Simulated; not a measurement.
The gradient vanishes at this geometry of Cl4Ga2H2, reached from a start meant as Ga2(mu-H)2Cl4, here in two pieces: Cl2GaH and an isomer of it, a Ga–Cl–H–Cl ring in which H3 is bonded to both chlorines and not to Ga.

```xyz
8

Ga     3.3816     0.0000     0.0000
Ga    -1.5737     0.0000     0.0000
H     -3.9390     0.0000     0.0000
Cl     2.2310     1.7933     0.0000
Cl     2.2310    -1.7933     0.0000
H      4.9256     0.0000     0.0000
Cl    -3.6283     1.5217     0.0000
Cl    -3.6283    -1.5217     0.0000
```
Charge 0, spin multiplicity 1.

Question: Minimum or saddle, according to PBE0/def2-TZVP, restricted as run?

Answer: First-order saddle, 259i cm⁻¹ (smaller imaginary values count as noise). Modes (cm⁻¹): 259i, 12i, 6i, 6i, 9, 18 (the lowest ones). The lowest imaginary mode moves mainly H3. Stepping along it and relaxing lowers the energy by 19.14 kJ/mol: it ends as a complex of Cl2GaH + ClGa + ClH (closest contact H3···Cl7 2.3 Å), SMILES Cl.[Cl][GaH][Cl].[Cl][Ga], and the point group is then Cs (very flat minimum (lowest mode 3i cm⁻¹; its symmetry is not resolved)). Another start of this set ends 182.4 kJ/mol lower than the final point (bonds 6 Cl–Ga, 2 Ga–H; C2v). At the end point: Distances between the pieces and their soft modes are only loosely converged.
